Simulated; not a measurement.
Polarisability of the mendelevium ion Md2+, [Rn] 5f13, at imaginary frequency. Calculated with a radial shooting solver on a logarithmic mesh with Libxc functionals: scalar-relativistic Kohn-Sham, LDA (Slater exchange, VWN5 correlation), spin-unpolarised, spherical densities, finite nucleus; Fermi nuclear charge, rms radius 5.89 fm (estimated from 0.836 A^(1/3) + 0.57 fm). Response by self-consistent Sternheimer equations with the Hartree and adiabatic LDA kernel, the relativistic mass of each level held fixed and spin-orbit coupling left out.

| w (hartree) | alpha1(iw) (bohr^3) |
|---|---|
| 0.00266 | 9.224 |
| 0.0143 | 9.219 |
| 0.0360 | 9.187 |
| 0.0697 | 9.087 |
| 0.118 | 8.857 |
| 0.186 | 8.435 |
| 0.280 | 7.804 |
| 0.413 | 7.010 |
| 0.605 | 6.082 |
| 0.892 | 4.988 |
| 1.35 | 3.729 |
| 2.12 | 2.435 |
| 3.59 | 1.316 |
| 6.94 | 0.5239 |
| 17.5 | 0.1188 |

Static values: alpha1 = 9.225 bohr^3 (1.367 angstrom^3; uncoupled 22.53). C6 = 65.99, triple-dipole C9 = 392.2 atomic units. One-pole (London) frequency 4 C6 / (3 alpha1^2) = 1.034 hartree, against 0.758 for minus the highest occupied eigenvalue.

Timing: the run behind this took 1.1 s on one thread (processor not recorded).
